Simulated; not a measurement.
# Nudged elastic band run: F$_{3}$H$_{5}$OSiTi

The input (input.yaml):

```yaml
crystal:
  periodic: [false, false, false]
  atoms:
    - { symbol: Ti, position_ang: [-0.358791, 0.642015, -0.166605] }
    - { symbol: O, position_ang: [-0.562557, 0.661755, 1.607338] }
    - { symbol: H, position_ang: [-0.055969, 0.238138, 2.32794] }
    - { symbol: F, position_ang: [0.928739, 1.751728, -0.634792] }
    - { symbol: F, position_ang: [-1.874787, 1.1216, -0.922495] }
    - { symbol: F, position_ang: [0.120303, -0.983421, -0.678332] }
    - { symbol: Si, position_ang: [1.628872, -2.949533, 1.495356] }
    - { symbol: H, position_ang: [0.522399, -3.732618, 0.862397] }
    - { symbol: H, position_ang: [2.641263, -2.537407, 0.473162] }
    - { symbol: H, position_ang: [2.291354, -3.776212, 2.557314] }
    - { symbol: H, position_ang: [1.057773, -1.721245, 2.148117] }
basis:
  gaussian: { orbitals: def2-SVP }
hamiltonian:
  xc: blyp
neb:
  order_check: false
  images: 7
  f_tol: 0.05
  max_iterations: 60
  final_atoms:
    - { symbol: Ti, position_ang: [0.27714064, -0.17499908, -0.13358021] }
    - { symbol: O, position_ang: [0.08575905, 0.14544014, 2.11674143] }
    - { symbol: H, position_ang: [-0.83243469, -0.07252239, 2.3803631] }
    - { symbol: F, position_ang: [1.4246438, 1.15899909, -0.10620049] }
    - { symbol: F, position_ang: [-1.47895756, 0.04297636, 0.07932965] }
    - { symbol: F, position_ang: [0.37942978, -0.81204507, -1.77225466] }
    - { symbol: Si, position_ang: [1.31326262, -2.43013241, 0.77811804] }
    - { symbol: H, position_ang: [0.22478387, -3.47593276, 0.85251886] }
    - { symbol: H, position_ang: [2.44176028, -3.00629195, -0.0345873] }
    - { symbol: H, position_ang: [1.82774982, -2.29166298, 2.20265197] }
    - { symbol: H, position_ang: [0.67546139, -0.36902895, 2.70629958] }
  initial_path:
    images:
      - { positions_ang: [[-0.358791, 0.642015, -0.166605], [-0.562557, 0.661755, 1.607338], [-0.055969, 0.238138, 2.32794], [0.928739, 1.751728, -0.634792], [-1.874787, 1.1216, -0.922495], [0.120303, -0.983421, -0.678332], [1.628872, -2.949533, 1.495356], [0.522399, -3.732618, 0.862397], [2.641263, -2.537407, 0.473162], [2.291354, -3.776212, 2.557314], [1.057773, -1.721245, 2.148117]] }
      - { positions_ang: [[-0.27624647, 0.4813659, -0.11995034], [-0.43947886, 0.47866757, 1.77764143], [-0.28516489, 0.07840098, 2.39573375], [1.12314381, 1.33675856, -0.61486567], [-1.64183233, 1.20936641, -0.8321439], [-0.11322317, -1.11501375, -0.67144076], [1.59388954, -2.74975563, 1.33461055], [0.57314985, -3.64511862, 0.8163113], [2.65896532, -2.45809942, 0.36943236], [2.17683286, -3.32899055, 2.48344231], [0.96856335, -1.57278146, 2.13062898]] }
      - { positions_ang: [[-0.19370194, 0.32071681, -0.07329568], [-0.31640073, 0.29558014, 1.94794485], [-0.51436077, -0.08133605, 2.46352751], [1.31754863, 0.92178911, -0.59493934], [-1.40887766, 1.29713283, -0.74179281], [-0.34674934, -1.2466065, -0.66454952], [1.55890708, -2.54997826, 1.1738651], [0.6239007, -3.55761924, 0.77022559], [2.67666763, -2.37879183, 0.26570272], [2.06231172, -2.88176909, 2.40957062], [0.87935369, -1.42431792, 2.11314096]] }
      - { positions_ang: [[-0.11115742, 0.16006771, -0.02664102], [-0.19332259, 0.11249272, 2.11824828], [-0.74355666, -0.24107307, 2.53132126], [1.51195344, 0.50681967, -0.57501302], [-1.175923, 1.38489924, -0.65144171], [-0.58027551, -1.37819925, -0.65765828], [1.52392462, -2.35020088, 1.01311964], [0.67465154, -3.47011986, 0.72413989], [2.69436995, -2.29948425, 0.16197308], [1.94779058, -2.43454764, 2.33569892], [0.79014404, -1.27585438, 2.09565294]] }
      - { positions_ang: [[-0.02861289, -0.00058138, 0.02001364], [-0.07024446, -0.07059471, 2.28855171], [-0.97275255, -0.40081009, 2.59911502], [1.70635825, 0.09185022, -0.55508669], [-0.94296833, 1.47266565, -0.56109061], [-0.81380168, -1.509792, -0.65076704], [1.48894216, -2.15042351, 0.85237419], [0.72540239, -3.38262049, 0.67805418], [2.71207227, -2.22017666, 0.05824344], [1.83326944, -1.98732619, 2.26182723], [0.70093439, -1.12739083, 2.07816492]] }
      - { positions_ang: [[0.0478255, -0.04418581, -0.01838482], [-0.03124358, -0.016586, 2.24559914], [-0.93767308, -0.31873817, 2.54442704], [1.63592964, 0.35863744, -0.44286514], [-1.07696564, 1.11524333, -0.40098555], [-0.51549382, -1.33535527, -0.93113894], [1.44502227, -2.22035074, 0.83381015], [0.60024776, -3.40594855, 0.72167035], [2.64449427, -2.41670549, 0.03503576], [1.83188954, -2.06341038, 2.24703342], [0.69456614, -0.93780036, 2.23519859]] }
      - { positions_ang: [[0.12426388, -0.08779023, -0.05678328], [0.0077573, 0.03742271, 2.20264657], [-0.90259362, -0.23666624, 2.48973906], [1.56550102, 0.62542465, -0.33064359], [-1.21096295, 0.75782101, -0.24088048], [-0.21718595, -1.16091854, -1.21151085], [1.40110239, -2.29027796, 0.81524612], [0.47509313, -3.42927662, 0.76528652], [2.57691628, -2.61323431, 0.01182807], [1.83050963, -2.13949458, 2.2322396], [0.68819789, -0.74820989, 2.39223225]] }
      - { positions_ang: [[0.20070226, -0.13139466, -0.09518174], [0.04675817, 0.09143143, 2.159694], [-0.86751416, -0.15459432, 2.43505108], [1.49507241, 0.89221187, -0.21842204], [-1.34496025, 0.40039869, -0.08077541], [0.08112191, -0.98648181, -1.49188275], [1.3571825, -2.36020519, 0.79668208], [0.3499385, -3.45260469, 0.80890269], [2.50933828, -2.80976313, -0.01137961], [1.82912972, -2.21557878, 2.21744578], [0.68182964, -0.55861942, 2.54926592]] }
      - { positions_ang: [[0.27714064, -0.17499908, -0.13358021], [0.08575905, 0.14544014, 2.11674143], [-0.83243469, -0.07252239, 2.3803631], [1.4246438, 1.15899909, -0.10620049], [-1.47895756, 0.04297636, 0.07932965], [0.37942978, -0.81204507, -1.77225466], [1.31326262, -2.43013241, 0.77811804], [0.22478387, -3.47593276, 0.85251886], [2.44176028, -3.00629195, -0.0345873], [1.82774982, -2.29166298, 2.20265197], [0.67546139, -0.36902895, 2.70629958]] }
```

Command:

```bash
$ dft run input.yaml --threads 4 --pin off --max-ram 5120MiB --backend cpu --events-out ev --progress --plain --runs-dir out
```

Output, in part (warnings, iteration lines, the closing report on the highest movable image, with atoms numbered from 0):

```
NEB end point (image 0): max|allowed force component| = 2.193e-2 eV/Å (the criterion of neb.relax_end_points is 1.000e-2)
NEB end point (image 8): max|allowed force component| = 2.031e-2 eV/Å (the criterion of neb.relax_end_points is 1.000e-2)
NEB iter   1: max|band force component| = 4.141e1 eV/Å  barrier→ = 7.2073 eV  barrier← = 5.9410 eV  Δτ_max = 0.2000 Å  (416 SCF iters)
NEB iter   2: max|band force component| = 2.523e0 eV/Å  barrier→ = 2.9689 eV  barrier← = 1.7026 eV  Δτ_max = 0.2000 Å  (277 SCF iters)
NEB iter   3: max|band force component| = 1.359e0 eV/Å  barrier→ = 2.4109 eV  barrier← = 1.1447 eV  Δτ_max = 0.2000 Å  (266 SCF iters)
NEB iter   4: max|band force component| = 8.908e-1 eV/Å  barrier→ = 2.1865 eV  barrier← = 0.9202 eV  Δτ_max = 0.1928 Å  (258 SCF iters)
NEB iter   5: max|band force component| = 1.648e0 eV/Å  barrier→ = 2.1191 eV  barrier← = 0.8529 eV  Δτ_max = 0.0971 Å  (258 SCF iters)
NEB iter   6: max|band force component| = 1.274e0 eV/Å  barrier→ = 1.9918 eV  barrier← = 0.7256 eV  Δτ_max = 0.0975 Å  (232 SCF iters)
NEB iter   7: max|band force component| = 1.445e0 eV/Å  barrier→ = 1.7620 eV  barrier← = 0.4958 eV  Δτ_max = 0.0968 Å  (247 SCF iters)
NEB iter   8: max|band force component| = 8.562e-1 eV/Å  barrier→ = 1.6861 eV  barrier← = 0.4199 eV  Δτ_max = 0.1906 Å  (243 SCF iters)
NEB iter   9: max|band force component| = 3.078e-1 eV/Å  barrier→ = 1.6479 eV  barrier← = 0.3817 eV  CI = image 5  Δτ_max = 0.2000 Å  (230 SCF iters)
NEB iter  10: max|band force component| = 1.233e0 eV/Å  barrier→ = 1.8437 eV  barrier← = 0.5775 eV  CI = image 5  Δτ_max = 0.1015 Å  (250 SCF iters)
NEB iter  11: max|band force component| = 1.266e0 eV/Å  barrier→ = 1.8940 eV  barrier← = 0.6278 eV  CI = image 5  Δτ_max = 0.2000 Å  (233 SCF iters)
NEB iter  12: max|band force component| = 5.669e-1 eV/Å  barrier→ = 2.0114 eV  barrier← = 0.7452 eV  CI = image 5  Δτ_max = 0.1964 Å  (254 SCF iters)
NEB iter  13: max|band force component| = 3.846e-1 eV/Å  barrier→ = 2.1002 eV  barrier← = 0.8340 eV  CI = image 5  Δτ_max = 0.1999 Å  (248 SCF iters)
NEB iter  14: max|band force component| = 5.228e-1 eV/Å  barrier→ = 2.1001 eV  barrier← = 0.8338 eV  CI = image 5  Δτ_max = 0.0997 Å  (245 SCF iters)
NEB iter  15: max|band force component| = 2.800e-1 eV/Å  barrier→ = 2.0611 eV  barrier← = 0.7949 eV  CI = image 5  Δτ_max = 0.1002 Å  (232 SCF iters)
NEB iter  16: max|band force component| = 2.213e-1 eV/Å  barrier→ = 2.0413 eV  barrier← = 0.7751 eV  CI = image 5  Δτ_max = 0.1000 Å  (245 SCF iters)
NEB iter  17: max|band force component| = 1.862e-1 eV/Å  barrier→ = 2.0241 eV  barrier← = 0.7579 eV  CI = image 5  Δτ_max = 0.1003 Å  (251 SCF iters)
NEB iter  18: max|band force component| = 1.042e-1 eV/Å  barrier→ = 2.0079 eV  barrier← = 0.7417 eV  CI = image 5  Δτ_max = 0.2000 Å  (250 SCF iters)
NEB iter  19: max|band force component| = 1.606e-1 eV/Å  barrier→ = 1.9935 eV  barrier← = 0.7273 eV  CI = image 5  Δτ_max = 0.0996 Å  (252 SCF iters)
NEB iter  20: max|band force component| = 1.975e-1 eV/Å  barrier→ = 1.9899 eV  barrier← = 0.7237 eV  CI = image 5  Δτ_max = 0.0502 Å  (237 SCF iters)
NEB iter  21: max|band force component| = 1.569e-1 eV/Å  barrier→ = 1.9861 eV  barrier← = 0.7199 eV  CI = image 5  Δτ_max = 0.0501 Å  (232 SCF iters)
NEB iter  22: max|band force component| = 1.584e-1 eV/Å  barrier→ = 1.9823 eV  barrier← = 0.7161 eV  CI = image 5  Δτ_max = 0.0501 Å  (230 SCF iters)
NEB iter  23: max|band force component| = 1.382e-1 eV/Å  barrier→ = 1.9791 eV  barrier← = 0.7129 eV  CI = image 5  Δτ_max = 0.0506 Å  (230 SCF iters)
NEB iter  24: max|band force component| = 9.185e-2 eV/Å  barrier→ = 1.9760 eV  barrier← = 0.7098 eV  CI = image 5  Δτ_max = 0.1001 Å  (235 SCF iters)
NEB iter  25: max|band force component| = 1.128e-1 eV/Å  barrier→ = 1.9740 eV  barrier← = 0.7077 eV  CI = image 5  Δτ_max = 0.0500 Å  (242 SCF iters)
NEB iter  26: max|band force component| = 1.162e-1 eV/Å  barrier→ = 1.9724 eV  barrier← = 0.7062 eV  CI = image 5  Δτ_max = 0.0250 Å  (233 SCF iters)
NEB iter  27: max|band force component| = 7.411e-2 eV/Å  barrier→ = 1.9716 eV  barrier← = 0.7053 eV  CI = image 5  Δτ_max = 0.0250 Å  (225 SCF iters)
NEB iter  28: max|band force component| = 4.232e-2 eV/Å  barrier→ = 1.9709 eV  barrier← = 0.7047 eV  CI = image 5  Δτ_max = 0.0250 Å  (228 SCF iters)
NEB iter  29: max|band force component| = 4.915e-2 eV/Å  barrier→ = 1.9705 eV  barrier← = 0.7043 eV  CI = image 5  Δτ_max = 0.0000 Å  (271 SCF iters)
Total energy: -41263.60285035 eV, -1516.4094352756 hartree
Atom 0 at     0.137556    -0.047927     0.038930 Å, force    -0.012233     0.011863     0.011512 eV/Å
Atom 1 at     0.205951     0.269040     2.042929 Å, force    -0.000334     0.005376    -0.005115 eV/Å
Atom 2 at    -0.671620     0.274919     2.483529 Å, force     0.001668    -0.004402     0.002112 eV/Å
Atom 3 at     1.312013     1.112286    -0.538823 Å, force     0.003866    -0.002092    -0.002353 eV/Å
Atom 4 at    -1.537658     0.505132    -0.004934 Å, force     0.003910    -0.007171     0.001943 eV/Å
Atom 5 at     0.053526    -1.308520    -1.211150 Å, force     0.006727    -0.002990    -0.008934 eV/Å
Atom 6 at     1.372892    -2.456165     1.117185 Å, force     0.002459    -0.016620    -0.002102 eV/Å
Atom 7 at     0.394580    -3.537023     0.766646 Å, force    -0.004293    -0.001437    -0.002214 eV/Å
Atom 8 at     2.487868    -2.428565     0.111950 Å, force    -0.004308     0.005713    -0.001664 eV/Å
Atom 9 at     1.975100    -2.775159     2.462344 Å, force    -0.003999     0.008411     0.003532 eV/Å
Atom 10 at     0.608391    -0.893218     1.800792 Å, force     0.006538     0.003350     0.003283 eV/Å
Dipole moment:    -0.188749    -0.012249     0.425896 e Å
```

The run converged. The band force fell under the threshold earlier too, but the program's further tests of the path sent the band on. A vibrational analysis at the climbing image gives one clearly imaginary mode, 1182i cm⁻¹: a first-order saddle point. The orbitals stay closed-shell, which can raise the energy where a bond breaks towards radicals; this wasn't checked here.

Final band (atoms are numbered from 1 in the order of the input):

| image | path coordinate (Å) | energy (kJ/mol) | Si7–H11 (Å) | Ti1–Si7 (Å) | O2–H11 (Å) |
| --- | --- | --- | --- | --- | --- |
| 0 | 0.00 | 0.0 | 1.50 | 4.43 | 2.93 |
| 1 | 0.74 | 0.4 | 1.50 | 4.32 | 2.95 |
| 2 | 1.48 | 5.8 | 1.50 | 4.06 | 2.60 |
| 3 | 2.22 | 28.0 | 1.49 | 3.70 | 2.24 |
| 4 | 2.98 | 79.4 | 1.52 | 3.25 | 1.95 |
| 5 | 3.74 | 190.1 | 1.87 | 2.91 | 1.25 |
| 6 | 4.46 | 143.9 | 2.36 | 2.74 | 0.99 |
| 7 | 5.20 | 123.0 | 2.77 | 2.65 | 0.98 |
| 8 | 5.93 | 122.2 | 2.89 | 2.64 | 0.98 |

The run took 7 min on 4 threads of Arm Neoverse V1, with other jobs on the host, peak memory 0.21 GiB.
